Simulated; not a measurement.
Consider the ligand exchange at the Si–Se bond: `CO[SiH](F)[Se]C` + CH₃OH → `CO[SiH](F)OC` + `C[SeH]`.

Gas-phase electronic energies from the program, PBE0-D4/def2-TZVP geometries. CCSD(T)/CBS is the MP2 limit (def2-TZVPP, def2-QZVPP) plus CCSD(T) − MP2 in def2-TZVPP, frozen cores. This one scheme is used for every species. DFT in def2-TZVPP. For Se outer-core shells are correlated without core-valence functions, which leaves a few kJ/mol of doubt a bond. Scalar relativity is left out up to krypton. Each species was taken in one conformer, which may not be the lowest.

```csv
level,ΔE (kJ/mol)
PBE0-D4,-49.1
CCSD/CBS(def2),-60.5
```

**Question.** What does CCSD(T)/CBS give? (Estimate.)

**Answer.** The calculation gave: -56.7 kJ/mol. The listed levels differ from it by 7.6, -3.8 kJ/mol.

Largest T1 diagnostic among the species: 0.011.

The D4 term adds +5.4 kJ/mol with B3LYP and +2.9 kJ/mol with PBE0; it sums over pairs of atoms, weighted by their polarisabilities, and B3LYP, whose exchange is more repulsive, gets the larger term. From PBE to PBE0 (25 % exact exchange), in def2-TZVPP and without D4, ΔE moves by −4.7 kJ/mol.

B3LYP here is the variant with VWN-RPA as its local correlation; programs differ in this.

CCSD(T)/CBS has its own doubt, a few kJ/mol and more with outer-core shells, so smaller differences from it don't rank the levels.

Wall-clock times of runs on species here (6 to 13 atoms): PBE0-D4/def2-TZVPP single point (4 runs), 1.2 to 4.2 s each on 2 threads, plus one NVIDIA H100 GPU for 2 of the runs; CCSD(T)/def2-QZVPP single point, 87 s on 2 threads. The processor was AMD EPYC 7R13 (where recorded). Some hosts and some GPUs were shared with other jobs. The program was a development build.
